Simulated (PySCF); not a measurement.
```xyz
11

O     -1.9875    -1.5217     0.0920
Si    -0.7599    -0.6698    -0.6250
Si    -0.2348     1.5747    -0.0494
O      1.3238     1.0628     0.3086
Si     1.4515    -0.6101     0.2416
H     -2.0800    -1.4654     1.0465
H     -0.8855    -0.9595    -2.0708
H     -0.8949     2.1370     1.1569
H     -0.1987     2.6292    -1.0911
H      2.6025    -1.0001    -0.6078
H      1.6633    -1.1772     1.5984
```

Charge 0, multiplicity 1.

Question: Give the Mulliken and meta-Löwdin atomic charges from PBE-D3(BJ)/def2-TZVP // B3LYP-D3(BJ)/def2-TZVP run with PySCF.

Answer: 
```json
[
 {"atom": "O1", "Mulliken (e)": "-0.47", "meta-Löwdin (e)": "-0.71"},
 {"atom": "Si2", "Mulliken (e)": "0.22", "meta-Löwdin (e)": "0.47"},
 {"atom": "Si3", "Mulliken (e)": "0.21", "meta-Löwdin (e)": "0.54"},
 {"atom": "O4", "Mulliken (e)": "-0.35", "meta-Löwdin (e)": "-0.78"},
 {"atom": "Si5", "Mulliken (e)": "0.21", "meta-Löwdin (e)": "0.54"},
 {"atom": "H6", "Mulliken (e)": "0.31", "meta-Löwdin (e)": "0.35"},
 {"atom": "H7", "Mulliken (e)": "-0.01", "meta-Löwdin (e)": "-0.07"},
 {"atom": "H8", "Mulliken (e)": "-0.03", "meta-Löwdin (e)": "-0.09"},
 {"atom": "H9", "Mulliken (e)": "-0.03", "meta-Löwdin (e)": "-0.08"},
 {"atom": "H10", "Mulliken (e)": "-0.03", "meta-Löwdin (e)": "-0.08"},
 {"atom": "H11", "Mulliken (e)": "-0.03", "meta-Löwdin (e)": "-0.09"}
]
```
